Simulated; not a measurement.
```yaml
crystal:
  periodic: [false, false, false]
  atoms:
    - {symbol: C, position_ang: [1.477068, 1.049419, -1.966231]}
    - {symbol: C, position_ang: [0.915827, 0.769400, -0.865929]}
    - {symbol: Si, position_ang: [0.039335, 0.304806, 0.770748]}
    - {symbol: P, position_ang: [-1.844719, -1.020511, 0.231345]}
    - {symbol: H, position_ang: [1.975334, 1.301982, -2.936262]}
    - {symbol: H, position_ang: [-0.460273, 1.604754, 1.471315]}
    - {symbol: H, position_ang: [1.066189, -0.413505, 1.697886]}
    - {symbol: H, position_ang: [-1.015236, -2.222215, -0.074152]}
    - {symbol: H, position_ang: [-2.060601, -1.422641, 1.653324]}
basis:
  gaussian: {orbitals: ANO-RCC-VTZP, point_charges: [{charge: 0.50, position_ang: [6.614, 0.713, 0.869]}]}
hamiltonian: {xc: {name: HF}}
correlation: {method: mp2, frozen_orbitals: {C: 0}}
output: {forces: true}
```

```sh
$ dft run in.yaml --threads 2 --pin off --events-out ev --progress --plain --max-ram 4352MiB
```

Shortened log:

```
Functional definition: HF
Error: "frozen_orbitals" has no count for Si
```

Question: What is wrong with this run?

Answer: Frozen orbitals are typed for one element alone, and the program wants a count for each. The input was rejected before any iteration.
